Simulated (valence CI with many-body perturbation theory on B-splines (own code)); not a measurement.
# Energy levels of Lv45+

Level of theory: configuration interaction combined with many-body perturbation theory (CI+MBPT): three valence electrons over a frozen Dirac-Fock core [Xe] 4f14, radial functions for each j: 7 s, 7 p, 8 d, 6 f, 4 g, 1 h, with the one-electron correlation potential Σ1, the two-electron term Σ2, the three-electron term Σ3, Breit, model QED; selected CI, second order for the rest, scaled by the run's own slope (own B-spline code, finite nucleus).

The last digits are not significant, and no measured levels were compared; by estimate large intervals hold to a few tenths of a per cent, small ones and those within an open d or f shell to about a per cent. Excitations out of the core, of the other parity, are not computed and may begin above about 144 eV (a cautious bound); beyond it only levels of the ground parity were kept, without lifetimes. The start configuration was taken from a lighter ion of the sequence.

Levels 1 to 19 of 19, with energies above the lowest level, (5d3/2^3) J=3/2. "Leading %" is the weight of the configuration and term that name the level; weights of strongly mixed levels are sums over their largest components and can fall short. In the jj column 3d3/2^4 stands for four electrons in 3d with j = 3/2. Lifetimes count E1, E2, E3, M1 and M2 decay at the calculated energies, and are blank where another channel may lead or the interval is too uncertain; long ones can be off by a factor of two.

```tsv
No.	Configuration	Term	J	E (eV)	Leading %	Second component	g	Lifetime	Leading jj
1	5d³	²D	3/2	0.00	43	39 % 5d³ ⁴F	0.761		5d3/2^3 (100 %)
2	5d³	⁴F	5/2	47.53	78	19 % 5d³ ²D	1.064	830 ns	5d3/2^2 5d5/2 (100 %)
3	5d³	⁴P	3/2	49.28	38	35 % 5d³ ⁴F	1.156	1.07 μs	5d3/2^2 5d5/2 (100 %)
4	5d³	⁴P	1/2	51.25	56	44 % 5d³ ²P	1.775	2.83 μs	5d3/2^2 5d5/2 (100 %)
5	5d³	²H	9/2	51.25	50	40 % 5d³ ²G	1.026		5d3/2^2 5d5/2 (100 %)
6	5d³	²G	7/2	51.37	51	25 % 5d³ ⁴F	1.033	215 μs	5d3/2^2 5d5/2 (99 %)
7	5d³	²D	5/2	59.54	52	25 % 5d³ ²F	1.203	12.0 μs	5d3/2^2 5d5/2 (99 %)
8	5d³	⁴F	7/2	98.10	73	25 % 5d³ ²G	1.145	494 ns	5d3/2 5d5/2^2 (100 %)
9	5d³	⁴F	9/2	100.08	47	39 % 5d³ ²H	1.132	833 ns	5d3/2 5d5/2^2 (100 %)
10	5d³	⁴P	3/2	101.33	40	36 % 5d³ ²D	1.098	458 ns	5d3/2 5d5/2^2 (100 %)
11	5d³	²P	1/2	102.38	56	44 % 5d³ ⁴P	1.552	668 ns	5d3/2 5d5/2^2 (100 %)
12	5d³	⁴P	5/2	102.43	50	28 % 5d³ ²D	1.342	770 ns	5d3/2 5d5/2^2 (99 %)
13	5d³	²H	11/2	103.36	100		1.086	2.19 μs	5d3/2 5d5/2^2 (100 %)
14	5d³	²F	7/2	106.01	73	25 % 5d³ ²G	1.077	1.72 μs	5d3/2 5d5/2^2 (100 %)
15	5d³	²F	5/2	106.13	45	43 % 5d³ ²D	1.072	1.35 μs	5d3/2 5d5/2^2 (99 %)
16	5d³	²D	3/2	113.03	85	11 % 5d³ ²P	0.849	1.03 μs	5d3/2 5d5/2^2 (99 %)
17	5d³	²G	9/2	150.65	46	43 % 5d³ ⁴F	1.181		5d5/2^3 (100 %)
18	5d³	²P	3/2	154.86	46	36 % 5d³ ²D	1.176		5d5/2^3 (99 %)
19	5d³	²D	5/2	158.30	57	20 % 5d³ ²F	1.182		5d5/2^3 (99 %)
```

The ionisation energy to 5d² ³F2 of the next ion comes out as 1795.5 eV. All 19 levels together are meant to be complete up to 143.66 eV.

The run behind this took 43 s (wall time) on one thread of Intel Xeon at 2.3 GHz. The host was shared with other jobs, which can slow a run.
